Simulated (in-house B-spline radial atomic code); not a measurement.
**Ionising Rn XII (Rn11+) with different functionals**

Computed with an all-electron radial atomic-structure program (B-spline basis): scalar-relativistic (spin-free X2C) Hamiltonian, Fermi nucleus of rms radius 5.6915 fm, spin-polarised at highest spin, spherical fractional occupations for the functionals. The ionisation energy is the difference of two self-consistent energies, [Xe] 4f14 5d7 → [Xe] 4f14 5d6, without Breit or QED terms; ε is the level of the shell that loses the electron (its least bound occupied spin orbital). There is no spin-orbit coupling in this Hamiltonian.

Hybrids are left out here: with spherical fractional occupations of an open shell their exact exchange keeps a self-interaction that integer-occupation calculations don't have.

```tsv
method	rung	ΔSCF (eV)	-ε(5d) (eV)
LDA exchange-only	LDA	217.37	206.64
LDA PW92	LDA	219.78	208.97
BP86	GGA	219.41	208.65
revTPSS	meta-GGA	219.20	208.49
```

Q: How do they compare with the NIST value?

A: NIST lists 218 eV ± 2.5 (tabulated theory, ground level to ground level). Errors run from -0.63 to +1.78 eV; all lie within about twice that uncertainty, so the table can't rank the methods.

Cost: 4 timed runs behind this needed 0.33 to 0.64 s of wall time each, on one thread (processor not recorded).
